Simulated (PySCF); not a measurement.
Al(H)3(OMe2) (C2H9AlO), SMILES COC.[AlH3] (of its parts, which are bonded in the computed structure), neutral, multiplicity 1.

Geometry optimised at PBE0-D3(BJ)/def2-SVP.

Calculation: B3LYP/def2-TZVP in PySCF.

Symmetry labels are those of the subgroup Cs that the program uses (full group Cs).

Question: List the valence orbital energies around the gap with their symmetry. (The exact figures need the calculation; the answer reports its results.)

Answer: 
| orbital | symmetry | energy (eV) |
|---|---|---|
| HOMO−7 | A' | -14.36 |
| HOMO−6 | A" | -12.04 |
| HOMO−5 | A" | -11.57 |
| HOMO−4 | A' | -11.34 |
| HOMO−3 | A' | -9.80 |
| HOMO−2 | A' | -9.17 |
| HOMO−1 | A" | -7.33 |
| HOMO | A' | -7.19 |
| LUMO | A' | -0.07 |
| LUMO+1 | A' | 0.75 |
| LUMO+2 | A" | 1.33 |
| LUMO+3 | A' | 1.38 |
